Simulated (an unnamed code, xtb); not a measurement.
One start relaxed at several levels (xtb for GFN2-xTB, else the unnamed code in def2-TZVP; the unnamed code runs restricted): [H11Si5]+ (intended: bonds 11 H–Si, 4 Si–Si), bond Si5-H15 stretched by 0.5 A.

```xyz
16

Si     0.6801     0.4975     2.1592
Si    -0.0124     0.0186    -0.0188
Si    -2.4086    -0.0755     0.1596
Si     0.9340    -2.1294    -0.5625
Si     0.8231     1.8458    -1.3426
H      0.4123     1.6794     2.9935
H      1.4982    -0.2792     3.1021
H     -2.9278     1.2012     0.6401
H     -2.9414    -0.3901    -1.1612
H     -2.7390    -1.1304     1.1168
H      0.6871    -2.3739    -1.9791
H      2.3658    -2.1277    -0.2813
H      0.2755    -3.1499     0.2501
H      1.3245     2.8914    -0.4511
H      2.2867     1.1618    -2.4512
H     -0.2584     2.3601    -2.1735
```
Charge +1, spin multiplicity 1.

Bonds are judged by distance (1.2 times the sum of covalent radii, 1.32 for bridging hydrogen, 1.5 where pieces are held stiffly; atoms across a flat four-ring of two O, N, S or halogen bridges, and doubly bridged s-block atoms, are not joined).

```tsv
level	first stationary point	lowering from it (kcal/mol)	final structure	point group	Si–Si bonds (Å)	Si–H bonds (Å)	lowest mode (cm⁻¹)	rough cost (core-s, shared machine)
GFN2-xTB	minimum	0.0	same bonds	C1	2.335 to 2.404	1.458 to 1.471	23	-
PBE	minimum	0.0	lost Si–Si; formed Si–Si, Si–H (bonds: 12 H–Si, 4 Si–Si)	Cs	2.320 to 2.372	1.485 to 1.699	57	900
PBE0	minimum	0.0	lost Si–Si; formed Si–Si, Si–H (bonds: 12 H–Si, 4 Si–Si)	Cs	2.310 to 2.362	1.476 to 1.687	57	2000
```

PBE: Another start of this set ends 0.22 kcal/mol lower at this level (bonds 12 H–Si, 5 Si–Si; Cs).
PBE0: Another start of this set ends 0.43 kcal/mol lower at this level (bonds 12 H–Si, 5 Si–Si; Cs).
